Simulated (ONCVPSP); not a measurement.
# Building the ONCV potential for Bi (Z = 83) (PW91, scalar-relativistic).

| Item | Value |
| --- | --- |
| Element | Bi |
| Generator | ONCVPSP 4.0.1 |
| Type | optimised norm-conserving Vanderbilt (ONCV) |
| Functional | PW91 |
| Relativity | scalar-relativistic |
| Frozen core | [Xe] 4f14 5d10 |
| Valence charge | 5 |
| Reference configuration | 6s2 6p2 (charge +1) |
| Partial waves | 6s: rc 1.60 bohr, ncon 4, nbas 9, qcut 3.6 1/bohr, 2 projectors, debl 0.7 Ha; 6p: rc 1.80 bohr, ncon 3, nbas 8, qcut 4.2 1/bohr, 2 projectors, debl 2.1 Ha; d scattering state at 0.06 Ha: rc 1.95 bohr, ncon 4, nbas 7, qcut 5.1 1/bohr, 2 projectors, debl 0.9 Ha |
| Local potential | polynomial inside 1.50 bohr (lpopt 5, dvloc0 2 Ha) |
| Core correction | none |

All-electron outer shells of the reference configuration (PW91, scalar-relativistic, ld1.x):

```
shell  level (eV)  outermost node (bohr)  outermost maximum (bohr)
   5p     -104.06                   0.48                      0.86
   5d      -35.24                   0.51                      1.03
   6s      -22.20                   0.98                      1.86
   6p      -11.51                   1.14                      2.35
```

**Question.** Does this generation succeed?

**Answer.** No. ONCVPSP 4.0.1 stopped with "optimize: ERROR ps0norm > uunorm, code will stop": the continuity conditions at rc already need more norm inside rc than the all-electron wave has, so norm conservation cannot be met. It happened in the d channel.

Cost: the ONCVPSP run behind this lasted 1.4 s of wall time on one thread (processor not recorded).
